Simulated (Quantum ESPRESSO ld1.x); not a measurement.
Values are calculated unless marked as measured or tabulated.
Q: Isoelectronic series with 36 electrons, all held in the configuration [Kr], which need not be the ground one along the series. Code: ld1.x of Quantum ESPRESSO 7.5. Model: Dirac Kohn-Sham, relativistic LDA (MacDonald-Vosko exchange, VWN5 correlation), spin-unpolarised, spherical densities, point nucleus. Total energies (hartree) and orbital eigenvalues (eV):

ion    E (hartree)     4p3/2     4p1/2
Kr       -2784.199   -9.1817   -9.8321
Ru8+      -4505.32  -167.891  -172.044
Te16+     -6686.93  -447.149  -459.760
Nd24+     -9349.30  -840.454  -869.818
Er32+    -12520.90  -1347.48  -1406.56
Os40+    -16240.14  -1969.34  -2077.56
Po48+    -20559.24  -2707.83  -2893.71
U56+     -25551.05  -3565.27  -3870.33

Estimate the row of Fm64+.

A: E (hartree) -31321.59; 4p3/2 -4544.36; 4p1/2 -5029.46.

Cost: 9 timed runs behind this took 0.65 to 0.91 s of wall time each (median 0.73 s), on one thread of Intel Xeon at 2.6 GHz. The hosts were shared, so the times are rough.
